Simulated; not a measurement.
Question: The protactinium ion Pa85+, 6 electrons, occupied as [He] 2s2 2p2. All-electron calculation, scalar-relativistic Kohn-Sham, PBE, spin-unpolarised, spherical densities, point nucleus. Program: a radial shooting solver on a logarithmic mesh with Libxc functionals. Some entries of the table are withheld. Estimate them.

orbital,occ.,eigenvalue (eV),<r> (bohr),r(max) (bohr)
1s,2,(1),(2),(3)
2s,2,(4),(5),0.04822
2p,2,-27236.09,0.05208,(6)

Answer: 
(1) 1s eigenvalue (eV): -123870.5
(2) 1s <r> (bohr): 0.01382
(3) 1s r(max) (bohr): 0.008263
(4) 2s eigenvalue (eV): -30627.97
(5) 2s <r> (bohr): 0.05660
(6) 2p r(max) (bohr): 0.04075

Cost: the calculation behind this took 0.05 s of wall time on one thread (processor not recorded).
